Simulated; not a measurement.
All-electron atom: Fr II in [Rn] (the NIST ground configuration).

Method: scalar-relativistic Kohn-Sham, LDA (Slater exchange, Perdew-Wang correlation), spin-polarised, spherical densities, point nucleus; computed with a radial shooting solver on a logarithmic mesh with Libxc functionals.

Energy parts (hartree):
total: -24245.9412
kinetic: 27930.8769
electron-nucleus: -60919.0681
Hartree: 9157.5851
exchange-correlation: -415.3352

Orbitals (lengths in bohr, moments of r in powers of bohr; <r^-3> diverges for s and p1/2; r(max) is where P^2 peaks; r(90%) holds 90 % of the orbital's charge):
\begin{tabular}{lrrrrrr}
orbital & occ. & eigenvalue (hartree) & r(90%) & r(max) & <1/r> & <r^-3> \\ \hline
1s & 2 & -3724.490 & 0.0273 & 0.008949 & 111.5 & - \\
2s & 2 & -681.5559 & 0.0970 & 0.05253 & 26.23 & - \\
2p & 6 & -576.1227 & 0.0935 & 0.04427 & 22.50 & 37590 \\
3s & 2 & -168.2552 & 0.236 & 0.1483 & 9.701 & - \\
3p & 6 & -138.5586 & 0.245 & 0.1498 & 8.635 & 8918 \\
3d & 10 & -110.5891 & 0.230 & 0.1221 & 8.063 & 1039 \\
4s & 2 & -40.82582 & 0.501 & 0.3316 & 4.211 & - \\
4p & 6 & -31.10838 & 0.543 & 0.3521 & 3.746 & 2273 \\
4d & 10 & -20.59918 & 0.581 & 0.3562 & 3.380 & 237.8 \\
4f & 14 & -9.18272 & 0.622 & 0.3138 & 3.019 & 51.12 \\
5s & 2 & -8.35327 & 1.06 & 0.7031 & 1.846 & - \\
5p & 6 & -5.47349 & 1.21 & 0.7821 & 1.591 & 489.1 \\
5d & 10 & -2.31788 & 1.52 & 0.9076 & 1.272 & 38.49 \\
6s & 2 & -1.25127 & 2.52 & 1.574 & 0.7411 & - \\
6p & 6 & -0.64706 & 3.27 & 1.930 & 0.5722 & 62.46 \\
\end{tabular}

The highest occupied level is 6p at -17.607 eV. The density falls to 0.001 e/bohr^3 at r = 4.20 bohr.

Run on one thread of a shared host, so times are rough (Arm Neoverse N1): 0.42 s of CPU time, 0.42 s wall, 14 iterations on 2648 mesh points.
